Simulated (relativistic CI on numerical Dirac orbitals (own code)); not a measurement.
# Calculated levels, Pa42+

Method of calculation: Dirac-Coulomb-Breit CI, separate exchange-only KLI orbitals for each configuration, model QED, unscaled Slater integrals (own radial code, finite nucleus).

Configuration list (outside the closed core [Ar] 3d10): 4s2 4p6 4d10 4f3, 4s2 4p6 4d9 4f4, 4s2 4p6 4d10 4f2 5s, 4s2 4p5 4d10 4f4, 4s2 4p6 4d10 4f2 5p, 4s2 4p6 4d10 4f 5s2, 4s 4p6 4d10 4f4, 4s2 4p4 4d10 4f5, 4s2 4p6 4d10 4f 5s 5p, 4s2 4p6 4d10 4f2 5d, 4s2 4p6 4d9 4f3 5s, 4s2 4p6 4d10 4f 5p2, 4s2 4p6 4d10 4f 5s 5d, 4s2 4p6 4d9 4f2 5s2, 4s2 4p6 4d10 4f2 5f, 4s2 4p6 4d9 4f3 5p, 4s2 4p6 4d10 4f 5p 5d, 4p6 4d10 4f5, 4s2 4p6 4d10 4f2 5g, 4s2 4p6 4d10 4f2 6s, 4s2 4p6 4d10 4f 5d2, 4s2 4p6 4d10 4f2 6p, 4s2 4p5 4d10 4f3 5s, 4s2 4p5 4d10 4f2 5s2, 4s2 4p6 4d10 4f2 6d, 4s2 4p6 4d10 4f2 6g, 4s2 4p6 4d10 4f2 7s, 4s 4p6 4d10 4f2 5s2, 4p6 4d10 4f4 5s. Levels of other configurations are missing.

```tsv
No.	Configuration	Term	J	E (cm⁻¹)	%	Lifetime (s)
41	4s2 4p6 4d10 4f3	2F°	7/2	510391	70	1.16e-05
42	4d9 4f4(3H)	4H	9/2	2334469	21	6.56e-10
43	4d9 4f4(5I)	6H	7/2	2345010	23	5.44e-10
44	4d9 4f4(5I)	6H	5/2	2366075	31	7.18e-10
45	4d9 4f4(3H)	4I	11/2	2367542	20	8.66e-10
46	4d9 4f4(5I)	6G	3/2	2375397	56	1.35e-09
47	4d9 4f4(3F)	4P	1/2	2388606	35	5.32e-10
48	4d9 4f4(3F)	4D	3/2	2395922	21	1.35e-09
49	4d9 4f4(3H)	4K	13/2	2402597	19	2.14e-09
50	4d9 4f4(3F)	4D	5/2	2406238	18	5.77e-10
51	4d9 4f4(5I)	6H	11/2	2413347	26	5.10e-10
52	4d9 4f4(3D)	4G	9/2	2419742	14	6.02e-10
53	4d9 4f4(5I)	6H	9/2	2432784	34	4.09e-10
54	4d9 4f4(5I)	6I	13/2	2433597	32	1.05e-09
55	4d9 4f4(5F)	6F	7/2	2441201	21	5.27e-10
56	4d9 4f4(5F)	6P	3/2	2442974	35	1.06e-09
57	4s2 4p6 4d9 4f4	4I	9/2	2444679	19	4.64e-10
58	4d9 4f4(5G)	6F	5/2	2446391	33	5.39e-10
59	4d9 4f4(5I)	6K	15/2	2452099	26	1.39e-09
60	4d9 4f4(5I)	6G	7/2	2454031	25	1.03e-10
61	4d9 4f4(5I)	6G	5/2	2458045	29	2.80e-10
62	4d9 4f4(3F)	4F	7/2	2458306	16	4.27e-10
63	4d9 4f4(5G)	6H	13/2	2462660	23	7.26e-10
64	4d9 4f4(5I)	4K	11/2	2468250	37	4.49e-10
65	4d9 4f4(3K)	4H	7/2	2470744	39	2.97e-10
66	4d9 4f4(3K)	4L	17/2	2472318	23	5.82e-10
67	4d9 4f4(3G)	4D	5/2	2479107	25	4.85e-10
68	4d9 4f4(5G)	6F	1/2	2480464	32	1.24e-10
69	4d9 4f4(3K)	4M	19/2	2481174	27	1.08e-08
70	4d9 4f4(3G)	4G	11/2	2481176	22	4.53e-10
```

Energies count from the lowest computed level; ° marks odd parity; lifetimes are radiative, by E1, M1, E2, M2 decay to levels of this space only. Percentages are summed over parent terms; the parents shown are those of the largest component, closed shells are left out there.

The mean weight of the leading LS term, summed over parents, in these 30 levels is 28 %, and that of the leading jj configuration (from the same eigenvectors) 79 %, so jj coupling describes them better and the LS labels are nominal.

At this charge energies of transitions that change n are usually good to better than 1 %, and those within a shell (Δn = 0) to a few per cent.

LS names give the leading component of a level, which can be under half, so a name can repeat, a term be missing and a line seem to break the LS rules.

Time and hardware: the calculation behind this needed 19 s of wall time on one thread (processor not recorded).
